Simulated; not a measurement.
**Nudged elastic band run: H$_{15}$NOSi$_{5}$**

Input file:

```yaml
crystal:
  periodic: [false, false, false]
  atoms:
    - { symbol: Si, position_ang: [-0.336833, 0.28878, -0.092674] }
    - { symbol: O, position_ang: [-0.761822, 0.314851, 1.504509] }
    - { symbol: Si, position_ang: [-0.973687, -0.318759, 2.988304] }
    - { symbol: H, position_ang: [-1.77771, -1.553764, 2.941266] }
    - { symbol: H, position_ang: [0.321633, -0.618155, 3.630294] }
    - { symbol: H, position_ang: [-1.68392, 0.670436, 3.818521] }
    - { symbol: Si, position_ang: [2.00464, 0.47573, -0.348883] }
    - { symbol: H, position_ang: [2.741386, -0.625475, 0.307315] }
    - { symbol: H, position_ang: [2.326936, 0.446953, -1.794526] }
    - { symbol: H, position_ang: [2.50193, 1.755122, 0.203816] }
    - { symbol: Si, position_ang: [-1.349846, 2.175312, -1.090737] }
    - { symbol: H, position_ang: [-2.824722, 2.089791, -1.007539] }
    - { symbol: H, position_ang: [-0.918054, 3.429321, -0.435388] }
    - { symbol: H, position_ang: [-0.971386, 2.247513, -2.520745] }
    - { symbol: Si, position_ang: [-1.129669, -1.657634, -1.186437] }
    - { symbol: H, position_ang: [-2.038877, -2.435032, -0.319214] }
    - { symbol: H, position_ang: [-1.887826, -1.268001, -2.399412] }
    - { symbol: H, position_ang: [-0.025983, -2.5334, -1.636929] }
    - { symbol: "N", position_ang: [0.774398, -2.895442, 1.411129] }
    - { symbol: H, position_ang: [0.146327, -3.563154, 1.818431] }
    - { symbol: H, position_ang: [1.267994, -3.367121, 0.676453] }
    - { symbol: H, position_ang: [1.45039, -2.660673, 2.113748] }
basis:
  gaussian: { orbitals: "6-31G*" }
hamiltonian:
  xc: hf
neb:
  order_check: false
  images: 7
  f_tol: 0.5
  max_iterations: 60
  final_atoms:
    - { symbol: Si, position_ang: [0.51780387, -0.32701257, -0.5566965] }
    - { symbol: O, position_ang: [-1.72419192, -0.63729615, 2.40051802] }
    - { symbol: Si, position_ang: [-2.0434289, -0.96675679, 3.97280693] }
    - { symbol: H, position_ang: [-3.46130482, -0.66278201, 4.21833385] }
    - { symbol: H, position_ang: [-1.7891227, -2.38734828, 4.30181363] }
    - { symbol: H, position_ang: [-1.20978885, -0.15337713, 4.88714384] }
    - { symbol: Si, position_ang: [2.46392098, 0.06112518, -1.84984631] }
    - { symbol: H, position_ang: [3.31691398, -1.14864371, -1.88910305] }
    - { symbol: H, position_ang: [2.10271089, 0.42358702, -3.23723553] }
    - { symbol: H, position_ang: [3.26396349, 1.16439121, -1.27135521] }
    - { symbol: Si, position_ang: [-0.75259042, 1.66609715, -0.42886407] }
    - { symbol: H, position_ang: [-2.19512965, 1.39345665, -0.30733489] }
    - { symbol: H, position_ang: [-0.29957304, 2.46966776, 0.72684245] }
    - { symbol: H, position_ang: [-0.52528964, 2.45667966, -1.65949608] }
    - { symbol: Si, position_ang: [-0.72488895, -2.08866153, -1.52261887] }
    - { symbol: H, position_ang: [-2.03345142, -2.25393992, -0.86330992] }
    - { symbol: H, position_ang: [-0.93866412, -1.80254531, -2.95796752] }
    - { symbol: H, position_ang: [0.02957689, -3.35733064, -1.40933384] }
    - { symbol: "N", position_ang: [0.90947637, -0.81405285, 1.11070392] }
    - { symbol: H, position_ang: [1.35637199, -1.70614161, 1.21086128] }
    - { symbol: H, position_ang: [1.43303357, -0.14456612, 1.64355138] }
    - { symbol: H, position_ang: [-0.8410486, -0.787351, 2.06188849] }
  initial_path:
    images:
      - { positions_ang: [[-0.336833, 0.28878, -0.092674], [-0.761822, 0.314851, 1.504509], [-0.973687, -0.318759, 2.988304], [-1.77771, -1.553764, 2.941266], [0.321633, -0.618155, 3.630294], [-1.68392, 0.670436, 3.818521], [2.00464, 0.47573, -0.348883], [2.741386, -0.625475, 0.307315], [2.326936, 0.446953, -1.794526], [2.50193, 1.755122, 0.203816], [-1.349846, 2.175312, -1.090737], [-2.824722, 2.089791, -1.007539], [-0.918054, 3.429321, -0.435388], [-0.971386, 2.247513, -2.520745], [-1.129669, -1.657634, -1.186437], [-2.038877, -2.435032, -0.319214], [-1.887826, -1.268001, -2.399412], [-0.025983, -2.5334, -1.636929], [0.774398, -2.895442, 1.411129], [0.146327, -3.563154, 1.818431], [1.267994, -3.367121, 0.676453], [1.45039, -2.660673, 2.113748]] }
      - { positions_ang: [[-0.25573841, 0.21665029, -0.07051844], [-0.56919512, 0.2392994, 1.63483185], [-1.05223504, -0.34236647, 2.99262092], [-1.88426859, -1.48255276, 2.77021878], [0.04182983, -0.74699945, 3.76698184], [-1.76057287, 0.70091022, 3.72270734], [2.02169224, 0.36572482, -0.45299714], [2.69469903, -0.80223488, -0.00216935], [2.27269849, 0.51593018, -1.85912246], [2.60822919, 1.50137267, 0.19944608], [-1.28743315, 2.07821661, -1.00379702], [-2.73889806, 1.92362058, -1.01760628], [-0.95981883, 3.27838602, -0.25578985], [-0.84129392, 2.25756856, -2.37830388], [-1.10495569, -1.70206103, -1.07022809], [-1.94501848, -2.45478444, -0.13798323], [-1.92788931, -1.31988888, -2.22582753], [-0.03253007, -2.58160458, -1.56224755], [0.78546342, -2.62931444, 1.22509992], [0.18431563, -3.35739964, 1.49001484], [1.38960734, -2.98470988, 0.79852567], [1.21661137, -2.27656388, 2.0174456]] }
      - { positions_ang: [[-0.17464382, 0.14452057, -0.04836288], [-0.37656824, 0.1637478, 1.76515469], [-1.13078308, -0.36597394, 2.99693784], [-1.99082717, -1.41134153, 2.59917155], [-0.23797334, -0.87584389, 3.90366967], [-1.83722575, 0.73138444, 3.62689368], [2.03874448, 0.25571965, -0.55711127], [2.64801207, -0.97899477, -0.3116537], [2.21846098, 0.58490736, -1.92371892], [2.71452838, 1.24762333, 0.19507617], [-1.2250203, 1.98112123, -0.91685704], [-2.65307413, 1.75745017, -1.02767356], [-1.00158365, 3.12745105, -0.07619171], [-0.71120183, 2.26762411, -2.23586277], [-1.08024238, -1.74648806, -0.95401918], [-1.85115996, -2.47453689, 0.04324754], [-1.96795263, -1.37177676, -2.05224306], [-0.03907714, -2.62980917, -1.4875661], [0.79652884, -2.36318688, 1.03907084], [0.22230427, -3.15164529, 1.16159868], [1.51122067, -2.60229877, 0.92059834], [0.98283274, -1.89245477, 1.9211432]] }
      - { positions_ang: [[-0.09354923, 0.07239086, -0.02620733], [-0.18394136, 0.0881962, 1.89547754], [-1.20933112, -0.38958141, 3.00125476], [-2.09738576, -1.34013029, 2.42812433], [-0.51777652, -1.00468834, 4.04035751], [-1.91387862, 0.76185866, 3.53108002], [2.05579671, 0.14571447, -0.66122541], [2.6013251, -1.15575465, -0.62113805], [2.16422347, 0.65388455, -1.98831539], [2.82082758, 0.993874, 0.19070625], [-1.16260745, 1.88402584, -0.82991706], [-2.56725019, 1.59127975, -1.03774084], [-1.04334848, 2.97651607, 0.10340644], [-0.58110975, 2.27767967, -2.09342165], [-1.05552907, -1.79091509, -0.83781026], [-1.75730144, -2.49428933, 0.22447831], [-2.00801594, -1.42366465, -1.87865859], [-0.0456242, -2.67801375, -1.41288465], [0.80759425, -2.09705932, 0.85304176], [0.2602929, -2.94589093, 0.83318253], [1.63283401, -2.21988765, 1.04267101], [0.7490541, -1.50834565, 1.8248408]] }
      - { positions_ang: [[-0.01245464, 0.00026114, -0.00405177], [0.00868552, 0.0126446, 2.02580038], [-1.28787917, -0.41318888, 3.00557168], [-2.20394434, -1.26891906, 2.2570771], [-0.79757969, -1.13353278, 4.17704535], [-1.99053149, 0.79233288, 3.43526636], [2.07284895, 0.0357093, -0.76533955], [2.55463814, -1.33251453, -0.9306224], [2.10998596, 0.72286173, -2.05291185], [2.92712677, 0.74012467, 0.18633633], [-1.1001946, 1.78693046, -0.74297709], [-2.48142626, 1.42510933, -1.04780812], [-1.08511331, 2.8255811, 0.28300458], [-0.45101766, 2.28773523, -1.95098054], [-1.03081576, -1.83534212, -0.72160135], [-1.66344292, -2.51404178, 0.40570908], [-2.04807926, -1.47555253, -1.70507412], [-0.05217127, -2.72621834, -1.33820319], [0.81865967, -1.83093176, 0.66701268], [0.29828154, -2.74013658, 0.50476637], [1.75444735, -1.83747654, 1.16474368], [0.51527547, -1.12423654, 1.7285384]] }
      - { positions_ang: [[0.12010998, -0.08155729, -0.14221295], [-0.42453384, -0.14984059, 2.11947979], [-1.4767666, -0.55158086, 3.24738049], [-2.51828446, -1.1173848, 2.74739129], [-1.04546544, -1.44698666, 4.20823742], [-1.79534583, 0.55590538, 3.79823573], [2.17061696, 0.04206327, -1.03646624], [2.7452071, -1.28654683, -1.17024256], [2.10816719, 0.64804305, -2.34899277], [3.01133595, 0.8461913, -0.17808655], [-1.01329356, 1.75672213, -0.66444883], [-2.4098521, 1.41719616, -0.86268982], [-0.88872824, 2.73660277, 0.39396405], [-0.46958566, 2.32997134, -1.87810942], [-0.95433405, -1.89867197, -0.92185573], [-1.75594505, -2.44901631, 0.08845433], [-1.77072547, -1.55730072, -2.01829747], [-0.03173423, -2.88399641, -1.35598586], [0.84136385, -1.57671204, 0.77793549], [0.56280415, -2.48163784, 0.6812901], [1.6740939, -1.41424894, 1.2844456], [0.17619445, -1.04001515, 1.81187592]] }
      - { positions_ang: [[0.25267461, -0.16337571, -0.28037413], [-0.8577532, -0.31232578, 2.2131592], [-1.66565403, -0.68997284, 3.4891893], [-2.83262458, -0.96585054, 3.23770547], [-1.2933512, -1.76044053, 4.23942949], [-1.60016017, 0.31947788, 4.1612051], [2.26838497, 0.04841724, -1.30759293], [2.93577606, -1.24057912, -1.40986273], [2.10634842, 0.57322438, -2.64507369], [3.09554513, 0.95225794, -0.54250944], [-0.92639251, 1.72651381, -0.58592058], [-2.33827795, 1.40928299, -0.67757151], [-0.69234317, 2.64762443, 0.50492352], [-0.48815365, 2.37220744, -1.80523831], [-0.87785235, -1.96200183, -1.12211011], [-1.84844717, -2.38399085, -0.22880042], [-1.49337169, -1.63904892, -2.33152082], [-0.01129719, -3.04177449, -1.37376852], [0.86406802, -1.32249231, 0.8888583], [0.82732676, -2.22313909, 0.85781383], [1.59374046, -0.99102133, 1.40414753], [-0.16288657, -0.95579377, 1.89521344]] }
      - { positions_ang: [[0.38523924, -0.24519414, -0.41853532], [-1.29097256, -0.47481096, 2.30683861], [-1.85454147, -0.82836481, 3.73099812], [-3.1469647, -0.81431627, 3.72801966], [-1.54123695, -2.0738944, 4.27062156], [-1.40497451, 0.08305037, 4.52417447], [2.36615297, 0.05477121, -1.57871962], [3.12634502, -1.19461142, -1.64948289], [2.10452966, 0.4984057, -2.94115461], [3.17975431, 1.05832457, -0.90693233], [-0.83949146, 1.69630548, -0.50739233], [-2.2667038, 1.40136982, -0.4924532], [-0.49595811, 2.5586461, 0.61588299], [-0.50672164, 2.41444355, -1.73236719], [-0.80137065, -2.02533168, -1.32236449], [-1.9409493, -2.31896539, -0.54605517], [-1.2160179, -1.72079711, -2.64474417], [0.00913985, -3.19955256, -1.39155118], [0.8867722, -1.06827258, 0.99978111], [1.09184937, -1.96464035, 1.03433755], [1.51338701, -0.56779373, 1.52384945], [-0.50196758, -0.87157239, 1.97855097]] }
      - { positions_ang: [[0.51780387, -0.32701257, -0.5566965], [-1.72419192, -0.63729615, 2.40051802], [-2.0434289, -0.96675679, 3.97280693], [-3.46130482, -0.66278201, 4.21833385], [-1.7891227, -2.38734828, 4.30181363], [-1.20978885, -0.15337713, 4.88714384], [2.46392098, 0.06112518, -1.84984631], [3.31691398, -1.14864371, -1.88910305], [2.10271089, 0.42358702, -3.23723553], [3.26396349, 1.16439121, -1.27135521], [-0.75259042, 1.66609715, -0.42886407], [-2.19512965, 1.39345665, -0.30733489], [-0.29957304, 2.46966776, 0.72684245], [-0.52528964, 2.45667966, -1.65949608], [-0.72488895, -2.08866153, -1.52261887], [-2.03345142, -2.25393992, -0.86330992], [-0.93866412, -1.80254531, -2.95796752], [0.02957689, -3.35733064, -1.40933384], [0.90947637, -0.81405285, 1.11070392], [1.35637199, -1.70614161, 1.21086128], [1.43303357, -0.14456612, 1.64355138], [-0.8410486, -0.787351, 2.06188849]] }
```

Run as:

```bash
$ dft run input.yaml --threads 4 --pin off --max-ram 5120MiB --backend cpu --events-out ev --progress --plain --runs-dir out
```

Output, in part (warnings, iteration lines, the closing report on the highest movable image, with atoms numbered from 0):

```
NEB end point (image 0): max|allowed force component| = 1.965e-2 eV/Å (the criterion of neb.relax_end_points is 1.000e-1)
NEB end point (image 8): max|allowed force component| = 2.491e-2 eV/Å (the criterion of neb.relax_end_points is 1.000e-1)
NEB iter   1: max|band force component| = 2.535e1 eV/Å  barrier→ = 6.3136 eV  barrier← = 5.7130 eV  Δτ_max = 0.1985 Å  (314 SCF iters)
NEB iter   2: max|band force component| = 3.914e0 eV/Å  barrier→ = 4.1461 eV  barrier← = 3.5455 eV  Δτ_max = 0.2000 Å  (218 SCF iters)
NEB iter   3: max|band force component| = 1.924e0 eV/Å  barrier→ = 3.2787 eV  barrier← = 2.6781 eV  Δτ_max = 0.2000 Å  (220 SCF iters)
NEB iter   4: max|band force component| = 1.619e0 eV/Å  barrier→ = 2.7744 eV  barrier← = 2.1739 eV  Δτ_max = 0.2000 Å  (219 SCF iters)
NEB iter   5: max|band force component| = 3.429e0 eV/Å  barrier→ = 2.6406 eV  barrier← = 2.0401 eV  Δτ_max = 0.1003 Å  (220 SCF iters)
NEB iter   6: max|band force component| = 1.212e0 eV/Å  barrier→ = 2.2289 eV  barrier← = 1.6283 eV  Δτ_max = 0.2000 Å  (220 SCF iters)
NEB iter   7: max|band force component| = 1.251e0 eV/Å  barrier→ = 1.8991 eV  barrier← = 1.2985 eV  Δτ_max = 0.1023 Å  (221 SCF iters)
NEB iter   8: max|band force component| = 6.953e-1 eV/Å  barrier→ = 1.7355 eV  barrier← = 1.1349 eV  Δτ_max = 0.1010 Å  (219 SCF iters)
NEB iter   9: max|band force component| = 5.753e-1 eV/Å  barrier→ = 1.6001 eV  barrier← = 0.9995 eV  CI = image 4  Δτ_max = 0.1010 Å  (219 SCF iters)
NEB iter  10: max|band force component| = 7.009e-1 eV/Å  barrier→ = 1.7921 eV  barrier← = 1.1916 eV  CI = image 4  Δτ_max = 0.1009 Å  (219 SCF iters)
NEB iter  11: max|band force component| = 1.245e0 eV/Å  barrier→ = 1.9373 eV  barrier← = 1.3367 eV  CI = image 4  Δτ_max = 0.2000 Å  (221 SCF iters)
NEB iter  12: max|band force component| = 1.044e0 eV/Å  barrier→ = 2.3402 eV  barrier← = 1.7396 eV  CI = image 4  Δτ_max = 0.1997 Å  (221 SCF iters)
NEB iter  13: max|band force component| = 2.182e0 eV/Å  barrier→ = 2.3424 eV  barrier← = 1.7419 eV  CI = image 4  Δτ_max = 0.0995 Å  (218 SCF iters)
NEB iter  14: max|band force component| = 1.879e0 eV/Å  barrier→ = 2.2616 eV  barrier← = 1.6610 eV  CI = image 4  Δτ_max = 0.1001 Å  (213 SCF iters)
NEB iter  15: max|band force component| = 1.464e0 eV/Å  barrier→ = 2.1474 eV  barrier← = 1.5469 eV  CI = image 4  Δτ_max = 0.1005 Å  (215 SCF iters)
NEB iter  16: max|band force component| = 9.436e-1 eV/Å  barrier→ = 2.1014 eV  barrier← = 1.5008 eV  CI = image 4  Δτ_max = 0.2000 Å  (212 SCF iters)
NEB iter  17: max|band force component| = 5.418e-1 eV/Å  barrier→ = 2.0118 eV  barrier← = 1.4112 eV  CI = image 4  Δτ_max = 0.1922 Å  (220 SCF iters)
NEB iter  18: max|band force component| = 5.143e-1 eV/Å  barrier→ = 1.9589 eV  barrier← = 1.3584 eV  CI = image 4  Δτ_max = 0.0958 Å  (219 SCF iters)
NEB iter  19: max|band force component| = 6.758e-1 eV/Å  barrier→ = 1.9375 eV  barrier← = 1.3369 eV  CI = image 4  Δτ_max = 0.0478 Å  (210 SCF iters)
NEB iter  20: max|band force component| = 6.589e-1 eV/Å  barrier→ = 1.9271 eV  barrier← = 1.3266 eV  CI = image 4  Δτ_max = 0.0958 Å  (208 SCF iters)
NEB iter  21: max|band force component| = 5.901e-1 eV/Å  barrier→ = 1.9099 eV  barrier← = 1.3093 eV  CI = image 4  Δτ_max = 0.1470 Å  (212 SCF iters)
NEB iter  22: max|band force component| = 4.051e-1 eV/Å  barrier→ = 1.8901 eV  barrier← = 1.2895 eV  CI = image 4  Δτ_max = 0.0000 Å  (456 SCF iters)
Total energy: -43065.08212853 eV, -1582.6125776625 hartree
Atom 0 at     0.258419    -0.396283    -0.139990 Å, force     0.140802    -0.152841     0.240467 eV/Å
Atom 1 at    -0.930673    -0.422421     1.842219 Å, force    -0.000577    -0.023138    -0.025719 eV/Å
Atom 2 at    -2.207519    -0.506161     2.800883 Å, force    -0.033462    -0.004605     0.003686 eV/Å
Atom 3 at    -3.438766    -0.986713     2.116064 Å, force     0.002266     0.007137    -0.002824 eV/Å
Atom 4 at    -1.993646    -1.439832     3.946024 Å, force     0.001366    -0.003100    -0.009598 eV/Å
Atom 5 at    -2.567326     0.800980     3.416016 Å, force     0.009920    -0.003524    -0.008740 eV/Å
Atom 6 at     2.076641    -0.286224    -1.705577 Å, force    -0.033419     0.033647    -0.024893 eV/Å
Atom 7 at     2.784966    -1.585583    -1.831445 Å, force    -0.002791    -0.010298     0.003632 eV/Å
Atom 8 at     1.630400     0.126670    -3.054078 Å, force     0.002550    -0.009019     0.003856 eV/Å
Atom 9 at     3.086036     0.696335    -1.233874 Å, force     0.014153     0.005472    -0.007516 eV/Å
Atom 10 at    -0.575924     1.769938     0.129235 Å, force     0.031155     0.009226     0.008400 eV/Å
Atom 11 at    -2.041266     1.763616     0.240108 Å, force    -0.010214     0.002047     0.002597 eV/Å
Atom 12 at     0.056565     2.390818     1.309091 Å, force    -0.002649    -0.009185    -0.000679 eV/Å
Atom 13 at    -0.216670     2.601300    -1.047340 Å, force     0.009147     0.021808    -0.005108 eV/Å
Atom 14 at    -1.070285    -2.170104    -0.930761 Å, force    -0.021136     0.022684     0.012552 eV/Å
Atom 15 at    -2.152116    -2.576902    -0.025014 Å, force    -0.012374     0.001804    -0.012654 eV/Å
Atom 16 at    -1.633157    -1.745706    -2.231394 Å, force     0.012137    -0.010020    -0.007177 eV/Å
Atom 17 at    -0.190402    -3.336149    -1.182173 Å, force     0.011199    -0.003452     0.013429 eV/Å
Atom 18 at     1.391191    -1.005687     1.334563 Å, force    -0.009022     0.100856    -0.429164 eV/Å
Atom 19 at     1.760857    -1.933319     1.214348 Å, force    -0.014801    -0.008540     0.018080 eV/Å
Atom 20 at     2.155188    -0.389540     1.553512 Å, force    -0.010887     0.025733     0.029345 eV/Å
Atom 21 at     0.672784    -0.971834     2.060885 Å, force    -0.083365     0.007309     0.198026 eV/Å
Dipole moment:     1.043181    -0.350389    -0.084245 e Å
```

The run converged. The threshold of 0.5 eV/Å is loose, so the images may lie well off the minimum-energy path. Beside the main top the profile has a ripple of under 15 meV (maxima at images 4, 7), which may be a very shallow well or noise. Neighbouring images differ by up to 1.5 eV, so the band resolves the path poorly. The order of the stationary point at the top wasn't checked. The orbitals stay closed-shell, which can raise the energy where a bond breaks towards radicals; this wasn't checked here.

Final band (atoms are numbered from 1 in the order of the input):

```json
{"image": "0", "path coordinate (Å)": "0.00", "energy (eV)": "0.00", "Si1–O2 (Å)": "1.65", "N19–H22 (Å)": "1.00", "Si1–N19 (Å)": "3.69"}
{"image": "1", "path coordinate (Å)": "2.98", "energy (eV)": "0.06", "Si1–O2 (Å)": "1.66", "N19–H22 (Å)": "1.00", "Si1–N19 (Å)": "3.52"}
{"image": "2", "path coordinate (Å)": "5.95", "energy (eV)": "0.12", "Si1–O2 (Å)": "1.67", "N19–H22 (Å)": "1.00", "Si1–N19 (Å)": "3.55"}
{"image": "3", "path coordinate (Å)": "8.93", "energy (eV)": "0.37", "Si1–O2 (Å)": "1.69", "N19–H22 (Å)": "1.00", "Si1–N19 (Å)": "3.24"}
{"image": "4", "path coordinate (Å)": "11.91", "energy (eV)": "1.89", "Si1–O2 (Å)": "2.31", "N19–H22 (Å)": "1.02", "Si1–N19 (Å)": "1.96"}
{"image": "5", "path coordinate (Å)": "13.67", "energy (eV)": "0.70", "Si1–O2 (Å)": "3.26", "N19–H22 (Å)": "1.93", "Si1–N19 (Å)": "1.78"}
{"image": "6", "path coordinate (Å)": "15.42", "energy (eV)": "0.62", "Si1–O2 (Å)": "3.77", "N19–H22 (Å)": "1.99", "Si1–N19 (Å)": "1.78"}
{"image": "7", "path coordinate (Å)": "17.18", "energy (eV)": "0.63", "Si1–O2 (Å)": "3.58", "N19–H22 (Å)": "1.99", "Si1–N19 (Å)": "1.78"}
{"image": "8", "path coordinate (Å)": "18.93", "energy (eV)": "0.60", "Si1–O2 (Å)": "3.72", "N19–H22 (Å)": "1.99", "Si1–N19 (Å)": "1.78"}
```

Run time: 6.2 min on 4 threads of Arm Neoverse V2 (shared host), peak memory 0.56 GiB.
